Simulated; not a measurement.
Reaction (substitution at a C–O bond): `C=CCO[SiH3]` + `O=CO` → `C=CCOC=O` + `O[SiH3]`

Gas-phase electronic energies from the program, PBE0-D4/def2-TZVP geometries. CBS: MP2 limit from def2 TZ/QZ plus the TZ coupled-cluster correction, frozen cores. This one scheme is used for every species. DFT in def2-TZVPP. One conformer a species, not always the lowest.

`C=CCO[SiH3]`:

Z-matrix (Å, degrees):
```
C
C 1 1.489
O 1 1.416 2 109.6
H 1 1.098 2 109.9 3 122.0
H 1 1.100 2 109.5 3 -120.1
C 2 1.324 1 124.0 3 -128.9
H 2 1.087 1 115.4 3 51.9
Si 3 1.643 1 122.3 2 179.5
H 6 1.084 2 121.7 1 -178.2
H 6 1.086 2 121.4 1 1.6
H 8 1.480 3 106.5 1 179.6
H 8 1.490 3 110.8 1 59.5
H 8 1.490 3 110.8 1 -60.3
```

`O=CO`:

```xyz
5

O    -0.782   -0.891   -0.615
C     0.179   -0.283   -0.250
O     0.157    0.757    0.588
H     1.214   -0.494   -0.553
H    -0.768    0.911    0.831
```

`C=CCOC=O`:

Z-matrix (Å, degrees):
```
C
C 1 1.485
O 1 1.438 2 108.1
H 1 1.095 2 111.6 3 118.9
H 1 1.092 2 111.8 3 -120.4
C 2 1.324 1 123.6 3 126.9
H 2 1.087 1 116.0 3 -54.7
C 3 1.330 1 115.4 2 175.6
H 6 1.086 2 121.4 1 -2.1
H 6 1.083 2 121.5 1 177.5
O 8 1.196 3 125.9 1 0.2
H 8 1.100 3 109.2 1 -179.9
```

`O[SiH3]`:

Z-matrix (Å, degrees):
```
Si
O 1 1.648
H 1 1.489 2 111.7
H 1 1.489 2 111.7 3 120.9
H 1 1.481 2 105.9 3 -119.6
H 2 0.957 1 117.9 3 -60.5
```

```
     level  ΔE (kJ/mol)
    PBE-D4         -8.3
    B97M-V        -10.1
r2SCAN0-D4        -10.5
      PBE0         -9.3
```

What does CCSD(T)/CBS give? (An estimate is asked.)

The program gave: -12.3 kJ/mol. The listed levels differ from it by 4.0, 2.2, 1.8, 3.0 kJ/mol.

Largest T1 diagnostic among the species: 0.016.

Leaving LDA and LC-ωPBE aside and taking each functional with its dispersion term where it has one, the values, not all of them listed here, spread over 4.4 kJ/mol, from r2SCAN-D4 to revPBE-D4. At CCSD(T), def2-SVP lies +7.9 kJ/mol from the extrapolated value and def2-TZVPP +1.0 kJ/mol.

CCSD(T)/CBS has its own doubt, a few kJ/mol and more with outer-core shells, so smaller differences from it don't rank the levels.

Wall-clock times of runs on species here (5 to 13 atoms): revPBE-D4/def2-TZVPP single point (4 runs), 0.8 to 2.2 s each; PBE0-D4/def2-TZVPP single point (4 runs), 1 to 3.2 s each; CCSD(T)/def2-SVP single point (4 runs), 0.4 to 7 s each; r2SCAN0-D4/def2-TZVPP single point (4 runs), 1.9 to 5.5 s each; PBE0-D4/def2-TZVP relaxation (4 runs), 6 to 26 s each; PBE0-D4/def2-TZVP vibrational analysis (4 runs), 22 s to 3.1 min each. They ran on 2 to 4 threads of AMD EPYC (where recorded). Some hosts were shared, and the program was a development build.
